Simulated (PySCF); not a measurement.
C2H6Be (SMILES [CH3][Be][CH3]), singlet, geometry from GFN2-xTB (such geometries of metal compounds can be far from the true shape).

The PySCF input:
```python
from pyscf import gto, scf, dft
from pyscf.prop import polarizability

mol = gto.M(
    atom='''
Be    0.00705400    0.00694702    0.00979493
C     1.33406113    0.16700397   -1.08049544
H     2.04406628   -0.65985496   -1.04182976
H     1.94309203    1.05728968   -0.92068604
H     1.03802976    0.22348657   -2.12865820
C    -1.33498712   -0.16791592    1.07920964
H    -1.90906487   -1.08131185    0.91917015
H    -2.07096663    0.63336258    1.00447690
H    -1.06781661   -0.19528840    2.13606203
''',
    basis='def2-svp',
    verbose=4,
)

mf = dft.RKS(mol)
mf.xc = 'pbe'
mf.kernel()
alpha = mf.Polarizability().polarizability()[2, 2]
print('alpha_zz =', alpha)
```

Question: What does this run give for the total energy, polarisability along z, number of basis functions, nuclear repulsion energy, dipole moment, HOMO-LUMO gap?

Answer: 
The total energy is -94.3367 Eh, the polarisability along z is 38.7 bohr³ and the number of basis functions is 67. The nuclear repulsion energy is 50.6623 Eh and the dipole moment is 0.01 D. The HOMO-LUMO gap is 6.30 eV.

Question: Roughly what does it cost on one core?

Answer: about 18 core-seconds (a rough figure).
